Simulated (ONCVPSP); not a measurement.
## What the settings do to the ONCV potential of Ga

Base potential:

```json
{"Element": "gallium (Ga)", "Generator": "ONCVPSP 4.0.1", "Type": "optimised norm-conserving Vanderbilt (ONCV)", "Functional": "PBE", "Relativity": "scalar-relativistic", "Frozen core": "[Ar] 3d10", "Valence charge": "3", "Reference configuration": "4s2 4p1", "Partial waves": "4s: rc 1.75 bohr, ncon 4, nbas 7, qcut 3.5 1/bohr, 2 projectors, debl 0.9 Ha; 4p: rc 2.35 bohr, ncon 5, nbas 8, qcut 3.5 1/bohr, 2 projectors, debl 2.9 Ha", "Local potential": "polynomial inside 1.70 bohr (lpopt 5, dvloc0 6 Ha)", "Core correction": "none"}
```

All-electron outer shells of the reference configuration (PBE, scalar-relativistic, ld1.x):

| shell | level (eV) | outermost node (bohr) | outermost maximum (bohr) |
| --- | --- | --- | --- |
| 3p | -98.86 | 0.24 | 0.56 |
| 3d | -19.15 | – | 0.53 |
| 4s | -8.95 | 0.81 | 1.90 |
| 4p | -2.58 | 0.87 | 2.53 |

Cutoffs, loose and tight: the cutoffs (Ha) at which the residual kinetic energy of the hardest occupied pseudo-wave falls to 1 and 0.1 mHa per electron. They do not see the model core or the augmentation charge, which bear on the density cutoff. Test errors are all-electron minus pseudo excitation energies from the reference, over the configurations 4s2 4p0; 4s1 4p0; 4s2 4p0.5; 4s1 4p2. A dash means not determined; rows that change the core or the reference have their own tests.

A true bound ghost makes a file unfit for plane-wave use even where its test errors are small: the radial tests pick states by their node count and pass the ghost by.

```tsv
change	outcome	cutoff, loose	cutoff, tight	bound ghosts	GHOST(+) flags above zero	largest test error (meV)
base	generated	11 Ha	32 Ha	none	none	+54
s: qcut 4.7; p: qcut 4.7	failed: ERROR pspot: first pseudo wave function has node, program will stop	–	–	–	–	–
```

Question: What comes out with this change to the base: s: rc 1.24; local potential polynomial inside 1.24 bohr (lpopt 5, dvloc0 6 Ha)?

Answer: outcome: failed: optimize: ERROR ps0norm > uunorm, code will stop. Cause: the continuity conditions at rc already need more norm inside rc than the all-electron wave has, so norm conservation cannot be met.

Question: What comes out with this change to the base: functional revPBE?

Answer: outcome: generated; cutoff, loose: 11 Ha; cutoff, tight: 32 Ha; bound ghosts: none; GHOST(+) flags above zero: none; largest test error (meV): -25.

Question: What comes out with this change to the base: s: nproj 3?

Answer: outcome: generated; cutoff, loose: 11 Ha; cutoff, tight: 32 Ha; bound ghosts: s; GHOST(+) flags above zero: s; largest test error (meV): +54.

Timing: 5 timed runs behind this (2 unconverged or failed) lasted 0.34 to 4.5 s of wall time each (median 4 s), on one thread (processor not recorded).
